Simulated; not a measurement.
Reactions of `[F][GaH][O][SiH3]`.

Calculated with an electronic-structure code (gas phase, PBE0-D4/def2-TZVP geometries, no zero-point term in ΔE). CBS: MP2 limit from def2 TZ/QZ plus the TZ coupled-cluster correction, frozen cores. This one scheme is used for every species. Functionals use def2-TZVPP. B3LYP here is the variant with VWN-RPA as its local correlation; programs differ in this. Elements past krypton have def2 core potentials. For Ga, Sn outer-core shells are correlated without core-valence functions, which leaves a few kJ/mol of doubt a bond. Scalar relativity is left out up to krypton. Each species was taken in one conformer, which may not be the lowest.

| reaction | B3LYP-D4 (kJ/mol) |
| --- | --- |
| `[F][GaH][O][SiH3]` + `C[S][Sn][OH]` → `C[S][Sn][O][SiH3]` + `[OH][GaH][F]` | -5 |
| `[F][GaH][O][SiH3]` + `N=C(O)CO` → `OC/C(O)=N\[SiH3]` + `[OH][GaH][F]` | 53 |
| `[F][GaH][O][SiH3]` + H₂O → `[OH][GaH][F]` + `O[SiH3]` | 20 |
| `[F][GaH][O][SiH3]` + HCl → `[F][GaH][Cl]` + `O[SiH3]` | -39 |
| `[F][GaH][O][SiH3]` + `NC(O)S[SiH3]` → `[NH2][GaH][O][SiH3]` + `OC(F)S[SiH3]` | 50 |
| `[F][GaH][O][SiH3]` + `CCBO` → `CCBO[SiH3]` + `[OH][GaH][F]` | 20 |

Q: Give the CCSD(T)/CBS values in the same order. (Best estimate.)

A: the program gave: -5, 56, 22, -37, 48, 19 kJ/mol.

Largest T1 diagnostic: 0.016, for `C[S][Sn][OH]`.

Wall times of runs on species here: PBE0-D4/def2-TZVP vibrational analysis (11 runs), 0.8 s to 4 min each. They ran on 2 to 4 threads of various AMD EPYC, Arm Neoverse and Intel Xeon processors (where recorded), plus one NVIDIA H100 GPU for one of the runs. Some shared hosts and GPUs; development build.
